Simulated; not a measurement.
Cost and result for the atomization energy of C2H6OSSi, SMILES `O/C([SiH3])=C/S` (11 atoms, 10 bonds).

Z-matrix (Å, degrees):
```
Si
C 1 1.894
H 1 1.482 2 110.2
H 1 1.483 2 111.1 3 122.5
H 1 1.485 2 106.5 3 -118.7
C 2 1.338 1 122.6 3 -57.6
O 2 1.355 1 114.2 3 122.0
S 6 1.754 2 120.0 1 -7.0
H 6 1.089 2 121.7 1 179.3
H 7 0.965 2 109.7 1 179.5
H 8 1.347 6 98.8 2 110.1
```

Charge 0, multiplicity 1. The structure was optimised at the PBE0-D4/def2-TZVP level. It is one conformer, not always the lowest. Program: an electronic-structure code. All runs use 4 threads of an Arm Neoverse V1 on a shared host. Times are those of one run each, without the atoms' runs, and a repeat can differ threefold. Electronic energies, without spin–orbit coupling; frozen cores. CCSD(T)/CBS adds CCSD(T) − MP2 in def2-TZVPP to the MP2 limit, and its time is that of the two runs behind it. T1 = 0.013. HSE06 is the plane-wave form, built on full-range PBE exchange.

CCSD(T)/CBS is a level of theory with its own doubt, some kJ/mol a heavy atom from the limit and from the frozen cores, so smaller differences don't rank the functionals.

```csv
level,functions,wall time,atomization (kJ/mol),difference from CCSD(T)/CBS,per bond
BLYP-D4/def2-TZVPP,261,2.5 s,3907.3,-2.6,-0.3
PBE-D4/def2-TZVPP (with forces),261,2.8 s,3998.3,88.4,8.8
BHLYP-D4/def2-TZVPP,261,3.6 s,3778.2,-131.7,-13.2
HSE06-D4/def2-TZVPP,261,3.8 s,3919.2,9.3,0.9
CAM-B3LYP-D4/def2-TZVPP,261,4 s,3915.5,5.6,0.6
CCSD(T)/def2-SVP,108,4.8 s,3668.0,-241.9,-24.2
r2SCAN-D4/def2-TZVPP (with forces),261,5 s,3924.7,14.8,1.5
r2SCANh-D4/def2-TZVPP,261,6 s,3895.3,-14.6,-1.5
ωB97X-V/def2-TZVPP,261,8.5 s,3926.5,16.6,1.7
ωB97M-V/def2-TZVPP (with forces),261,13 s,3927.9,18.0,1.8
MP2/def2-QZVPP,491,25 s,3926.1,16.2,1.6
CCSD(T)/def2-TZVPP,261,2.7 min,3797.6,-112.3,-11.2
CCSD(T)/CBS(def2),–,3.1 min,3909.9,0.0,0.0
```

Leaving LDA and LC-ωPBE aside and taking each functional with its dispersion term where it has one, the values spread over 220.1 kJ/mol, from BHLYP-D4 to PBE-D4. LDA lies +550.8 kJ/mol from PBE without D4, its usual overbinding. The D4 term adds +43.1 kJ/mol with B3LYP and +22.6 kJ/mol with PBE0; it sums over pairs of atoms, weighted by their polarisabilities, and B3LYP, whose exchange is more repulsive, gets the larger term. From r2SCAN to r2SCAN0 (25 % exact exchange), in def2-TZVPP and without D4, the atomization energy moves by −72.4 kJ/mol: exact exchange takes away binding that semilocal exchange gives to molecules.

B3LYP here is the variant with VWN-RPA as its local correlation; programs differ in this.
